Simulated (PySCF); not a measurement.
HgI, doublet, geometry from GFN2-xTB (such geometries of metal compounds can be far from the true shape) (the spin is typed, not shown lowest) (core potentials on Hg, I), with bond 1-2 at 2.0 times its length.

The PySCF input:
```python
from pyscf import gto, scf, dft

mol = gto.M(
    atom='''
Hg    0.00000000    0.00000000   -4.15749186
I     0.00000000    0.00000000    1.78816854
''',
    basis='def2-sv(p)',
    ecp={'Hg': 'def2-sv(p)', 'I': 'def2-sv(p)'},
    spin=1,
    verbose=4,
)

mf = dft.UKS(mol)
mf.xc = 'pbe0'
mf.kernel()
```

Q: What does this run give for the dipole moment, Mulliken (on the basis functions themselves) charges in atom order, HOMO energy?

A: 
| Item | Value |
|---|---|
| dipole moment | 0.06 D |
| Mulliken (on the basis functions themselves) charges in atom order | Hg1 0.00, I2 0.00 |
| HOMO energy | -7.58 eV |

These values belong to the state on which the SCF converged, which isn't shown to be the lowest.

Q: Roughly what does it cost on one core?

A: around 17 core-seconds (rough).
